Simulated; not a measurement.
Bonds to the group Y in drum (HSn)5(YSn)O6(HCO2)6. Isolated molecules, 0 K electronic values unless said otherwise. Each species was relaxed from one start; no search for lower structures was made at this level. In the def2 sets, heavy atoms carry core potentials. Strings in code marks are SMILES.

Level of theory: the program with PBE0-D3(BJ)/def2-SVP // PBE-D3(BJ)/def2-SVP. All candidates: neutral, multiplicity 1.

The HOMO–LUMO gap is 6.36 eV and the HOMO comes out as -8.08 eV. The LUMO is -1.72 eV.

**Question.** Identify which member has these values.
A) drum (HSn)5(methylSn)O6(HCO2)6
B) drum (HSn)5(cyclopentylSn)O6(HCO2)6
C) drum (HSn)5(2,2,2-trifluoroethylSn)O6(HCO2)6
D) drum (HSn)5(but-3-enylSn)O6(HCO2)6

**Answer.** A, drum (HSn)5(methylSn)O6(HCO2)6. The others give drum (HSn)5(cyclopentylSn)O6(HCO2)6: 5.96 eV, -7.67 eV, -1.70 eV; drum (HSn)5(2,2,2-trifluoroethylSn)O6(HCO2)6: 6.42 eV, -8.28 eV, -1.86 eV; drum (HSn)5(but-3-enylSn)O6(HCO2)6: 5.69 eV, -7.44 eV, -1.76 eV
